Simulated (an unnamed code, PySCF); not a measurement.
Zn(Cl)(SMe) (CH3ClSZn), SMILES C[S][Zn][Cl]. Atoms are numbered in the order given.

```xyz
7

Zn     0.2331     0.0710     0.2699
Cl     0.5504     1.3539     1.9132
S     -0.0884    -1.2490    -1.4169
C     -1.6484    -0.5655    -2.0868
H     -2.4778    -0.6398    -1.3701
H     -1.8995    -1.1793    -2.9630
H     -1.5380     0.4754    -2.4206
```
Charge 0, spin multiplicity 1.

Coordinates come from a PBE0-D3(BJ)/def2-SVP optimisation. The structure was generated by enumeration; whether it is a known compound was not checked. One conformer was computed; it need not be the lowest.

Two levels are set side by side: PBE-D3(BJ)/def2-SVP (unnamed code) and PBE0-D3(BJ)/def2-SVP (unnamed code). Each level has its own optimised geometry; the coordinates shown are those of the second. Frequencies come from the Hessian of PySCF at each geometry. Differences are taken from unrounded values.

```
quantity                            PBE0-D3(BJ)  PBE-D3(BJ)  PBE-D3(BJ) minus PBE0-D3(BJ)
----------------------------------  -----------  ----------  ----------------------------
mean bond length (Å)                      1.567       1.576                         0.009
bond Zn1–Cl2 (Å)                          2.109       2.116                         0.008
bond Zn1–S3 (Å)                           2.166       2.171                         0.005
bond S3–C4 (Å)                            1.830       1.846                         0.016
bond C4–H5 (Å)                            1.099       1.107                         0.008
bond C4–H6 (Å)                            1.099       1.107                         0.008
bond C4–H7 (Å)                            1.099       1.107                         0.008
highest harmonic wavenumber (cm⁻¹)         3181        3088                           -93
mean harmonic wavenumber (cm⁻¹)            1175        1137                           -38
zero-point energy (kcal/mol)              25.20       24.38                         -0.81
```

Exact exchange shortens and stiffens bonds; PBE has none. Differences between two approximate levels are no errors against the true value.
